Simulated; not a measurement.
Correlation energies from several functionals, in hartree. Species: Ne [Ne]; Kr [Kr]; Og [Rn] 5f14 6d10 7s2 7p6. All-electron calculation, non-relativistic Kohn-Sham, PBE, spin-polarised, spherical densities, point nucleus. Program: a radial shooting solver on a logarithmic mesh with Libxc functionals. Every spin shell is full or empty, so the densities are truly spherical. Functionals are evaluated on that one density, not self-consistently.

functional        Ne       Kr       Og
PW92        -0.74030  -3.2686  -12.886
PZ          -0.73766  -3.2668  -12.908
Chachiyo    -0.72476  -3.2210  -12.761
PBEsol      -0.40839  -2.0139  -8.7232
LYP         -0.38302  -1.7493  -6.5808
P86         -0.38520  -2.0059  -8.7845
PW91        -0.37838  -1.9113  -8.3903
AM05        -0.66533  -3.0206  -12.236
OP (B88)    -0.37738  -1.6891  -6.4979
TPSS        -0.35036  -1.7674  -7.8527
revTPSS     -0.36123  -1.7946  -7.9072
SCAN        -0.34404  -1.7592  -7.9069
r2SCAN      -0.34622  -1.7733  -7.9113
B95         -0.38777  -2.1117  -9.8547

Time and hardware: 3 timed runs behind this took 0.16 to 0.54 s of wall time each, on one thread (processor not recorded).
